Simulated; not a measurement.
Calculated with an electronic-structure code (gas phase, PBE0-D4/def2-TZVP geometries, no zero-point term in ΔE). CCSD(T)/CBS is the MP2 limit (def2-TZVPP, def2-QZVPP) plus CCSD(T) − MP2 in def2-TZVPP, frozen cores. Functionals use def2-TZVPP. Each species was taken in one conformer, which may not be the lowest.

Consider the substitution at a C–C bond: `C=CCS[SiH3]` + `C[SiH2]N` → `C=CN[SiH2]C` + `CS[SiH3]`.

CCSD(T)/CBS gives +0.15 eV.

(1) Another level gave +0.09 eV. Which?
A. PBE/def2-TZVPP
B. ωB97M-V/def2-TZVPP
C. MP2/def2-TZVPP
D. B2PLYP/def2-TZVPP

Largest T1 diagnostic among the species: 0.011.

## Answers

(1) B. ωB97M-V 0.09, B2PLYP 0.05, MP2/def2-TZVPP 0.15, PBE -0.01 eV.

The D4 term adds +0.06 eV with B3LYP and +0.03 eV with PBE0; it sums over pairs of atoms, weighted by their polarisabilities, and B3LYP, whose exchange is more repulsive, gets the larger term. In def2-TZVPP, CCSD(T) changes the Hartree–Fock value by +0.10 eV (the triples alone add +0.01 eV) and MP2 changes it by +0.12 eV.

B3LYP here is the variant with VWN-RPA as its local correlation; programs differ in this.

CCSD(T)/CBS has its own doubt, a few kJ/mol and more with outer-core shells, so smaller differences from it don't rank the levels.

Wall times of runs on species here: PBE0-D4/def2-TZVP vibrational analysis (3 runs), 39 s to 3.4 min each. They ran on 2 to 4 threads of Arm Neoverse V2 (where recorded). Some shared hosts; development build.
